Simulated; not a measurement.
A set of 12 reactions (substitution), with CCSD(T)/CBS values in kJ/mol:

| reaction | ΔE |
| --- | --- |
| `B[SiH](C)CC` + `CNBN` → `CN(C)BN` + `B[SiH](C)C` | 13.0 |
| `C=CC(=C)F` + CH₃NH₂ → `C=C(F)NC` + `C=C` | 21.9 |
| `CS[SiH2][SiH3]` + `[OH][Mg][O][SiH3]` → `C[O][Mg][O][SiH3]` + `[SiH3][SiH2]S` | 47.6 |
| `c1ccc(Sc2ccccc2)cc1` + HBr → `Brc1ccccc1` + `Sc1ccccc1` | 20.3 |
| `C=CC=N` + `NCS` → `N=CNCS` + `C=C` | -40.7 |
| `C=C[SiH](Cl)S[SiH2]Cl` + `[SiH3][TeH]` → `C=C[Te][SiH3]` + `Cl[SiH2]S[SiH2]Cl` | 46.1 |
| `CCCI` + `O=CO` → `CCOC=O` + `CI` | 37.5 |
| `BCBO` + `C=N` → `BCN=C` + `BO` | 79.4 |
| `C#C[Se]C` + `BS` → `BSC#C` + `C[SeH]` | 52.5 |
| `C=C=CCC` + CH₃NH₂ → `CCNC` + `C=C=C` | 26.8 |
| `Cc1nccs1` + `[CH2]1[NH][AlH]1` → `C[N]1[CH2][AlH]1` + `c1cscn1` | 39.1 |
| `CC[NH][SnH3]` + `[CH3][GeH2][SH]` → `C[S][GeH2][CH3]` + `C[NH][SnH3]` | 23.2 |

Gas-phase electronic energies from the program, PBE0-D4/def2-TZVP geometries. CCSD(T)/CBS is the MP2 limit (def2-TZVPP, def2-QZVPP) plus CCSD(T) − MP2 in def2-TZVPP, frozen cores. This one scheme is used for every species. Functionals use def2-TZVPP. B3LYP here is the variant with VWN-RPA as its local correlation; programs differ in this. Elements past krypton have def2 core potentials. For Br, Ge, I, Mg, Se, Sn, Te outer-core shells are correlated without core-valence functions, which leaves a few kJ/mol of doubt a bond. Scalar relativity is left out up to krypton. Each species was taken in one conformer, which may not be the lowest.

Problem. Give the mean, mean absolute and largest difference (level minus CCSD(T)/CBS, kJ/mol) for: PBE0-D4, ωB97M-V, B2PLYP, PBE, B3LYP, MP2/def2-TZVPP, SCS-MP2/def2-TZVPP, CCSD/def2-TZVPP, CCSD(T)/def2-TZVPP, HF/def2-QZVPP, MP2/def2-QZVPP, HF/CBS(def2), MP2/CBS(def2), CCSD/CBS(def2). (An estimate is asked.)

Solution. The calculation gave: 
```tsv
level	mean	mean absolute	largest
PBE0-D4	-2.7	3.7	-17.8
ωB97M-V	-1.8	3.1	7.5
B2PLYP	-2.8	3.7	-7.2
PBE	-5.6	5.6	-22.4
B3LYP	-4.3	5.9	-13.5
MP2/def2-TZVPP	-0.5	3.2	-11.8
SCS-MP2/def2-TZVPP	-1.2	2.0	-4.7
CCSD/def2-TZVPP	-0.1	3.7	13.5
CCSD(T)/def2-TZVPP	-0.7	2.0	-3.7
HF/def2-QZVPP	-0.2	10.9	53.9
MP2/def2-QZVPP	-0.2	3.5	-13.9
HF/CBS(def2)	-0.3	10.8	53.8
MP2/CBS(def2)	0.2	4.1	-14.9
CCSD/CBS(def2)	0.6	2.0	10.4
```

The largest T1 diagnostic in the set is 0.016, for `O=CO` (customary mark 0.02).

CCSD(T)/CBS is a level of theory with its own doubt, and the functionals carry their triple-zeta basis error, so these figures describe this set and don't rank the functionals.

Wall times of runs on species here (2 to 23 atoms): PBE0-D4/def2-TZVPP single point (46 runs), 0.5 to 8 s each on 2 to 4 threads, plus one NVIDIA H100 GPU for 4 of the runs; wB97M-V/def2-TZVPP single point (46 runs), 1.5 to 22 s each on 2 to 4 threads, plus one NVIDIA H100 GPU for 4 of the runs; CCSD(T)/def2-QZVPP single point (9 runs), 6.5 s to 8 min each on 2 to 4 threads, plus one NVIDIA H100 GPU for 2 of the runs; PBE0-D4/def2-TZVP vibrational analysis (37 runs), 3.5 s to 3.5 min each on 2 to 4 threads, plus one NVIDIA H100 GPU for 2 of the runs. They ran on various AMD EPYC, Arm Neoverse and Intel Xeon processors (where recorded). Some hosts and some GPUs were shared with other jobs. The program was a development build.
